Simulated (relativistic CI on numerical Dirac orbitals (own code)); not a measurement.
**Level scheme of Fl XV**

Method of calculation: Dirac-Coulomb-Breit CI, separate exchange-only KLI orbitals for each configuration, QED by a radiative potential, unscaled Slater integrals (own radial code, finite nucleus).

Configurations in the expansion (outside the closed core [Xe] 4f14 5d10): 5f14 6s2 6p6, 5f14 6s2 6p5 6d, 5f14 6s2 6p5 6f, 5f14 6s 6p6 6d, 5f13 6s2 6p6 6d, 5f14 6s2 6p5 7s, 5f13 6s2 6p6 5g, 5f14 6s2 6p5 6g, 5f13 6s2 6p6 7s, 5f14 6s 6p6 6f, 5f14 6s2 6p5 7p, 5f14 6s2 6p5 5g, 5f13 6s2 6p6 7p, 5f13 6s2 6p6 6f, 5f14 6s 6p6 6g, 5f14 6s2 6p5 7d, 5f14 6s2 6p5 8s, 5f14 6p6 6d2, 5f14 6p5 6d3, 5f14 6p5 6d2 6f, 5f13 6p6 6d3, 5f14 6p5 6d2 7s, 5f13 6p6 5g 6d2. Double excitations out of closed p, d and f shells are left out; levels of such configurations are missing from the list, as are those of other unlisted configurations, and high levels can miss mixing partners. These lack a partner that the ground configuration has and come out too high: 5f14 6s2 6p5 6g, 5f13 6s2 6p6 7s, 5f14 6s2 6p5 7p, 5f14 6s2 6p5 5g, 5f13 6s2 6p6 7p.

```tsv
No.	Configuration	Term	J	E (cm⁻¹)	%	Landé g	jj configuration (%)
1	5f14 6s2 6p6	1S	0	0	100		closed (100)
2	5f14 6s2 6p5 6d	3P°	0	441793	100		6p3/2^3 6d3/2 (100)
3	5f14 6s2 6p5 6d	3P°	1	456441	74	1.237	6p3/2^3 6d3/2 (92)
4	5f14 6s2 6p5 6d	3F°	3	466900	56	1.074	6p3/2^3 6d3/2 (100)
5	5f14 6s2 6p5 6d	3D°	2	471198	55	1.096	6p3/2^3 6d3/2 (99)
6	5f14 6s2 6p5 6d	3F°	4	510764	100	1.249	6p3/2^3 6d5/2 (100)
7	5f14 6s2 6p5 6d	1D°	2	518826	50	1.187	6p3/2^3 6d5/2 (99)
8	5f14 6s2 6p5 6d	3D°	3	535651	68	1.229	6p3/2^3 6d5/2 (100)
9	5f14 6s2 6p5 6d	1P°	1	577217	56	0.926	6p3/2^3 6d5/2 (89)
10	5f14 6s2 6p5 7s	3P°	2	724996	99	1.499	6p3/2^3 7s (99)
11	5f14 6s2 6p5 7s	1P°	1	736311	65	1.167	6p3/2^3 7s (99)
12	5f13 6s2 6p6 6d	3P°	2	811834	69	1.376	5f7/2^7 6d3/2 (97)
13	5f13 6s2 6p6 6d	3H°	5	820037	51	1.031	5f7/2^7 6d3/2 (99)
14	5f13 6s2 6p6 6d	3F°	3	827850	42	1.157	5f7/2^7 6d3/2 (100)
15	5f13 6s2 6p6 6d	3G°	4	831938	44	1.073	5f7/2^7 6d3/2 (99)
16	5f14 6s2 6p5 7p	3P	1	871719	49	1.531	6p3/2^3 7p1/2 (100)
17	5f13 6s2 6p6 6d	3P°	1	871911	65	1.151	5f7/2^7 6d5/2 (51)
18	5f13 6s2 6p6 6d	3H°	6	873772	100	1.165	5f7/2^7 6d5/2 (100)
19	5f14 6s2 6p5 7p	3D	2	874469	50	1.162	6p3/2^3 7p1/2 (100)
20	5f13 6s2 6p6 6d	1D°	2	876842	29	1.073	5f7/2^7 6d5/2 (89)
21	5f13 6s2 6p6 6d	3H°	4	877553	84	0.858	5f5/2^5 5f7/2^8 6d3/2 (91)
22	5f13 6s2 6p6 6d	1D°	2	883712	58	0.872	5f5/2^5 5f7/2^8 6d3/2 (90)
23	5f13 6s2 6p6 6d	3D°	3	886695	50	1.135	5f7/2^7 6d5/2 (93)
24	5f13 6s2 6p6 6d	3F°	4	887755	53	1.129	5f7/2^7 6d5/2 (92)
25	5f13 6s2 6p6 6d	3G°	5	889633	83	1.164	5f7/2^7 6d5/2 (99)
26	5f13 6s2 6p6 6d	3G°	3	894322	56	0.859	5f5/2^5 5f7/2^8 6d3/2 (94)
27	5f13 6s2 6p6 6d	1P°	1	903543	88	0.957	5f5/2^5 5f7/2^8 6d3/2 (51)
28	5f13 6s2 6p6 6d	3P°	0	922031	100		5f5/2^5 5f7/2^8 6d5/2 (100)
29	5f13 6s2 6p6 6d	3D°	1	932873	59	0.867	5f5/2^5 5f7/2^8 6d5/2 (95)
30	5f13 6s2 6p6 6d	3H°	5	937039	48	1.032	5f5/2^5 5f7/2^8 6d5/2 (100)
```

Energies count from the lowest computed level; ° marks odd parity. Filled j subshells are mostly left out of the jj labels.

The mean weight of the leading LS term, summed over parents, in these 30 levels is 67 %, and that of the leading jj configuration (from the same eigenvectors) 94 %, so jj coupling describes them better and the LS labels are nominal.

At this charge energies of transitions that change n are usually good to better than 1 %, and those within a shell (Δn = 0) to a few per cent. Levels and lines within the n = 5 or 6 shells can be off by up to 10 % or somewhat more, and those that change n by about 2 %, since core polarisation is missing.

LS names give the leading component of a level, which can be under half, so a name can repeat, a term be missing and a line seem to break the LS rules.

Time and hardware: the run behind this took 4.4 s of wall time on one thread of Arm Neoverse V1. The host was shared, so the time is rough.
